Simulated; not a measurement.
Results of a calculation; reference values are marked as such.
All-electron atom: the protactinium ion Pa+ in [Rn] 5f2 7s2 (the NIST ground configuration). Level of theory: scalar-relativistic Kohn-Sham, PBEsol, spin-polarised, spherical densities, finite nucleus; open shells are filled with parallel spins first (spin-orbit coupling, left out, can overturn this in heavy ions); Fermi nuclear charge, rms radius 5.6995 fm (a radial shooting solver on a logarithmic mesh with Libxc functionals).

Normalised radial functions P(r) = r R(r), r in bohr:

```
   r/bohr * 5f up (the largest magnitude, 0.851, reaches the edge; | marks zero)
0.0007584                             *
0.0008829                             *
 0.001036                             *
 0.001216                             *
 0.001427                             *
 0.001674                             *
 0.001949                             *
 0.002288                             *
 0.002684                             *
  0.00315                             *
 0.003697                             *
 0.004338                             *
  0.00505                             *
 0.005927                             *
 0.006955                             *
 0.008162                             *
 0.009578                             *
  0.01115                             *
  0.01309                             *
  0.01536                             *
  0.01802                             *
  0.02115                             *
  0.02462                             *
  0.02889                             *
   0.0339                             *
  0.03978                             *
  0.04669                             |*
  0.05435                             |*
  0.06378                             |*
  0.07485                             | *
  0.08784                             |  *
   0.1031                             |    *
    0.121                             |     *
   0.1408                             |       *
   0.1653                             |         *
   0.1939                             |           *
   0.2276                             |            *
   0.2671                             |            *
   0.3109                             |          *
   0.3648                             |      *
   0.4282                             | *
   0.5024                        *    |
   0.5896                 *           |
   0.6864           *                 |
   0.8055      *                      |
   0.9453   *                         |
    1.109  *                          |
    1.302   *                         |
    1.515     *                       |
    1.778        *                    |
    2.087            *                |
    2.449                *            |
    2.874                    *        |
    3.373                       *     |
    3.926                         *   |
    4.608                          *  |
    5.407                            *|
    6.345                            *|
    7.446                             *
    8.669                             *
    10.17                             *
    11.94                             *
```

5f up: eigenvalue -10.012 eV, 1 radial node at r = 0.449 bohr, <r> = 1.54 bohr, 90 % of the charge inside 2.51 bohr.

Time and hardware: the run behind this took 0.26 s of wall time on one thread (processor not recorded).
